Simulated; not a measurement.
The input (input.yaml):

```yaml
crystal:
  periodic: [false, false, false]
  atoms:
    - { symbol: W, position_ang: [0.0, 0.0, 0.0] }
    - { symbol: Cl, position_ang: [0.0, 0.0, 2.64] }
    - { symbol: F, position_ang: [1.85, 0.0, 0.0] }
    - { symbol: F, position_ang: [0.0, 1.85, 0.0] }
    - { symbol: F, position_ang: [-1.85, 0.0, 0.0] }
    - { symbol: F, position_ang: [0.0, -1.85, 0.0] }
    - { symbol: H, position_ang: [0.0, 0.0, -1.72] }
    - { symbol: O, position_ang: [0.0, 0.0, 4.53] }
    - { symbol: H, position_ang: [-0.5144, -0.8011, 4.8671] }
magnetization:
  spin_polarized: true
  initial_magnetization: 1
basis:
  gaussian: { orbitals: def2-SVP }
hamiltonian:
  xc: hf
relax:
  f_tol: 0.15
  max_steps: 25
  restrain:
    - { distance: [1, 7], at: 2.79, k: 30.0 }
    - { distance: [0, 1], at: 2.39, k: 30.0 }
```

Run as:

```bash
$ dft run input.yaml --threads 4 --pin off --max-ram 5120MiB --backend cpu --events-out ev --progress --plain --runs-dir out
```

Hardware: 4 threads of Arm Neoverse V1 (shared host).

Roughly how long does this run take, and how much memory?

91 s, with a peak of 0.5 GiB, for 9 ionic steps.
